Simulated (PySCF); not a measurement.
Atom-mapped SMILES (the numbers label the heavy atoms): `[CH3:1][NH:2][B:3]([CH3:4])[F:5]` (H(Xn): hydrogen on atom n).

Geometry: PBE0-D3(BJ)/def2-SVP; GIAO shifts from PySCF, gas phase, non-relativistic, averaged over equivalent atoms.

At PBE0/cc-pVTZ (248 basis functions, 28 s wall time on 1 thread of an Arm Neoverse V1, shared host):
```tsv
atoms	δ (ppm)
C1	29.6
C4	-5.3
N2	89.6
B3	30.8
F5	-103.1
H(N2)	2.79
H(C1)	2.72
H(C4)	0.19
```

Scale: TMS for 13C (σref 187.29) and 1H (σref 31.29); NH3 for 15N (σref 266.77); 11B (σref 102.75) vs BF3·OEt2; 19F (σref 182.60) against CFCl3 (reference shieldings calculated alike).

Estimate the result of repeating the calculation with B97-D/pcSseg-2.

## Answers


```
atoms  δ at B97-D/pcSseg-2  change
   C1                 32.3    +2.7
   C4                 -6.0    -0.7
   N2                 89.9    +0.3
   B3                 30.5    -0.3
   F5               -126.9   -23.8
H(N2)                 2.90   +0.11
H(C1)                 2.83   +0.11
H(C4)                 0.23   +0.04
```

References, each an isolated molecule treated in the same way: 13C (σ = 179.03 ppm), 1H (σ = 31.40 ppm) vs TMS; 15N (σ = 257.90 ppm) vs NH3; BF3·OEt2 for 11B (σ = 96.36 ppm); 19F (σ = 154.18 ppm) vs CFCl3.

The largest change is at F5 (fluorine bonded to B). Cost: 278 basis functions, 31 s wall time on 1 thread of an Intel Xeon 6975P-C, shared host.

A carbon bonded to boron is broadened by the quadrupolar boron nucleus and is often missing from a measured spectrum. Unscaled 19F shifts against computed CFCl3 carry errors that often reach 10 to 50 ppm. Experimental scales use liquid or dissolved standards, which lie at an offset from isolated NH3 (liquid NH3: subtract about 20 ppm).
